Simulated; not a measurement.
Starting geometry of a relaxation: C3H5Al (intended: SMILES [AlH2][C]1=CC1), positions of Al1 and C2 exchanged.

```xyz
9

Al    -0.0258    -0.0684    -0.0034
C      1.9394    -0.1119    -0.0001
C     -1.3054    -0.7522    -0.0408
C     -1.2300     0.6434     0.0283
H      2.7666     1.2523     0.0695
H      2.7061    -1.5111    -0.0670
H     -1.8860    -1.6667    -0.0875
H     -1.4797     1.1553    -0.9237
H     -1.4852     1.0592     1.0246
```
Charge 0, spin multiplicity 1.

Level of theory: B3LYP (VWN5)/def2-TZVP, restricted.

After 35 energy evaluations the energy has fallen by 15.34 eV and it rearranges. Against the start: No longer counted as bonds: Al1–C4 (1.40 → 2.89 Å). Newly counted as bonds: C2–H5 (1.60 → 1.09 Å), C2–H6 (1.60 → 1.09 Å). The end point (Cs): minimum.

Final geometry:
```xyz
9

Al     0.7658    -0.1133    -0.0390
C      2.5261    -0.4881    -0.0680
C     -1.1390    -0.2654     0.2866
C     -2.0211     0.6660    -0.0907
H      3.2103     0.0212     0.6058
H      3.0047    -0.8193    -0.9861
H     -1.5340    -1.1411     0.7994
H     -1.7261     1.5741    -0.6078
H     -3.0867     0.5658     0.0996
```

Another start of this set ends 1.03 eV lower at this level (C=C=[CH][AlH2]; Cs). Bonds are judged by distance (1.2 times the sum of covalent radii, 1.32 for bridging hydrogen, 1.5 where pieces are held stiffly; atoms across a flat four-ring of two O, N, S or halogen bridges, and doubly bridged s-block atoms, are not joined).
